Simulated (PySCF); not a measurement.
Parent: `[N:1]#[C:2][CH2:3][CH2:4][CH2:5][CH2:6][Cl:7]` with C2–C3–C4–C5 -63°, C3–C4–C5–C6 180°, C4–C5–C6–Cl7 63°, C5H8ClN.

Theory: PBE0-D3(BJ)/def2-SVP geometry optimisation, gas phase in PySCF 2.14.0. One conformer each, not checked by frequencies here.

| coordinate of the parent | value |
| --- | --- |
| N1≡C2 | 1.157 Å |
| C2–C3 | 1.459 Å |
| C3–C4 | 1.530 Å |
| C4–C5 | 1.521 Å |
| C5–C6 | 1.513 Å |
| C6–Cl7 | 1.794 Å |
| N1–C2–C3 | 178.2° |
| C2–C3–C4 | 112.9° |
| C3–C4–C5 | 113.2° |
| C4–C5–C6 | 113.9° |
| C5–C6–Cl7 | 112.1° |

**Question.** How does the shared frame change in `[N:1]#[C:2][CH2:3][CH2:4][CH2:5][CH2:6][F:7]` with C2–C3–C4–C5 -62°, C3–C4–C5–C6 -177°, C4–C5–C6–F7 60°, C5H8FN? Atoms pair as N1 = N1, C2 = C2, C3 = C3, C4 = C4, C5 = C5, C6 = C6 (parent first).

**Answer.** 
```json
{"parent": "N1≡C2", "relative": "N1≡C2", "value in the relative": "1.157 Å", "change": "0.000"}
{"parent": "C2–C3", "relative": "C2–C3", "value in the relative": "1.459 Å", "change": "0.000"}
{"parent": "C3–C4", "relative": "C3–C4", "value in the relative": "1.530 Å", "change": "0.000"}
{"parent": "C4–C5", "relative": "C4–C5", "value in the relative": "1.521 Å", "change": "0.000"}
{"parent": "C5–C6", "relative": "C5–C6", "value in the relative": "1.510 Å", "change": "-0.003"}
{"parent": "N1–C2–C3", "relative": "N1–C2–C3", "value in the relative": "178.1°", "change": "-0.1"}
{"parent": "C2–C3–C4", "relative": "C2–C3–C4", "value in the relative": "112.9°", "change": "0.0"}
{"parent": "C3–C4–C5", "relative": "C3–C4–C5", "value in the relative": "113.5°", "change": "+0.3"}
{"parent": "C4–C5–C6", "relative": "C4–C5–C6", "value in the relative": "112.8°", "change": "-1.1"}
```

No shared bond changes by more than 0.004 Å. Bonds of the relative outside the shared frame: C6–F7 1.376 Å. Point group C1 → C1.

**Question.** How does the shared frame change in `[N:1]#[C:2][CH2:3][CH2:4][CH2:5][CH2:6][Br:7]` with C2–C3–C4–C5 -62°, C3–C4–C5–C6 179°, C4–C5–C6–Br7 64°, C5H8BrN? Atoms pair as N1 = N1, C2 = C2, C3 = C3, C4 = C4, C5 = C5, C6 = C6 (parent first).

**Answer.** 
```
  parent  relative  value in the relative  change
   N1≡C2     N1≡C2                1.157 Å   0.000
   C2–C3     C2–C3                1.459 Å   0.000
   C3–C4     C3–C4                1.530 Å   0.000
   C4–C5     C4–C5                1.521 Å   0.000
   C5–C6     C5–C6                1.512 Å  -0.001
N1–C2–C3  N1–C2–C3                 178.2°     0.0
C2–C3–C4  C2–C3–C4                 112.9°     0.0
C3–C4–C5  C3–C4–C5                 113.2°     0.0
C4–C5–C6  C4–C5–C6                 114.3°    +0.4
```

No shared bond changes by more than 0.004 Å. Bonds of the relative outside the shared frame: C6–Br7 1.951 Å. Point group C1 → C1.

Timing: 3 timed runs behind this (PBE0-D3(BJ)/def2-SVP geometry optimisation; inputs of 15 atoms) took 36 to 49 s of wall time each, on one thread of Arm Neoverse V1 or Arm Neoverse V2. The hosts were shared with other jobs.
